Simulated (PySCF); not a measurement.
Si(F)2(H)(NCO) (CHF2NOSi), SMILES F[SiH](N=C=O)F. Heavy atoms are numbered as in [SiH:1]([F:2])([F:3])[N:4]=[C:5]=[O:6]. Hydrogens are named by the atom that carries them.

The structure is a stationary point at B3LYP-D3(BJ)/def2-SVP. This is a generated structure with no PubChem entry under its InChIKey; it may be hypothetical. The values are those of a single conformer.

These are PBE/def2-TZVP (PySCF) values and carry that method's errors.

ESP charges are fitted to the potential on shells at 1.4 to 2.0 van der Waals radii. Atomic charges (e), one atom of each kind:

```csv
atom,ESP fit,meta-Löwdin,Mulliken
Si1 (SiH),0.73,1.36,0.64
F2,-0.24,-0.47,-0.26
N4,-0.46,-0.50,-0.14
C5,0.59,0.48,0.21
O6,-0.32,-0.30,-0.15
H on Si1,-0.07,-0.11,-0.02
```

Give the Mayer and Wiberg (Löwdin basis) orders of the bonds. (Estimate from the structure and the level; the computed values follow.)


```json
[
 {"bond": "Si1–F2", "Mayer": "1.19", "Wiberg": "1.76"},
 {"bond": "Si1–F3", "Mayer": "1.19", "Wiberg": "1.76"},
 {"bond": "Si1–N4", "Mayer": "1.14", "Wiberg": "1.35"},
 {"bond": "N4–C5", "Mayer": "2.01", "Wiberg": "2.43"},
 {"bond": "C5–O6", "Mayer": "2.16", "Wiberg": "2.86"}
]
```
